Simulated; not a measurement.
Program: an electronic-structure code. Geometries: PBE0-D4/def2-TZVP. ΔE: electronic, gas phase. CCSD(T)/CBS adds triple-zeta CCSD(T) − MP2 to the extrapolated MP2 energy (def2 sets, frozen cores). DFT in def2-TZVPP. B3LYP here is the variant with VWN-RPA as its local correlation; programs differ in this. Each species was taken in one conformer, which may not be the lowest.

Reaction (cleavage of the Si–Si bond): `CS[SiH2][SiH2]N` + `[SiH3]S` → `N[SiH2]S[SiH3]` + `CS[SiH3]`

```tsv
level	ΔE (kcal/mol)	difference from CCSD(T)/CBS
r2SCAN-D4	-17.4	0.4
B3LYP-D4	-16.6	1.2
ωB97X-V	-17.1	0.7
PBE0	-16.5	1.3
B3LYP	-17.5	0.3
MP2/def2-TZVPP	-19.7	-1.9
CCSD(T)/def2-TZVPP	-17.5	0.3
SCS-MP2/def2-QZVPP	-19.7	-1.9
HF/CBS(def2)	-20.6	-2.8
CCSD/CBS(def2)	-17.9	-0.1
CCSD(T)/CBS	-17.8	0
```

Largest T1 diagnostic among the species: 0.011.

From PBE to PBE0 (25 % exact exchange), in def2-TZVPP and without D4, ΔE moves by −1.0 kcal/mol. The D4 term adds +0.9 kcal/mol with B3LYP and +0.6 kcal/mol with PBE0; it sums over pairs of atoms, weighted by their polarisabilities, and B3LYP, whose exchange is more repulsive, gets the larger term.

CCSD(T)/CBS has its own doubt, a few kJ/mol and more with outer-core shells, so smaller differences from it don't rank the levels.

Wall-clock times of runs on species here: PBE0-D4/def2-TZVP vibrational analysis (2 runs), 28 to 39 s each. They ran on 2 to 4 threads of Arm Neoverse V2 (where recorded). Some shared hosts; development build.
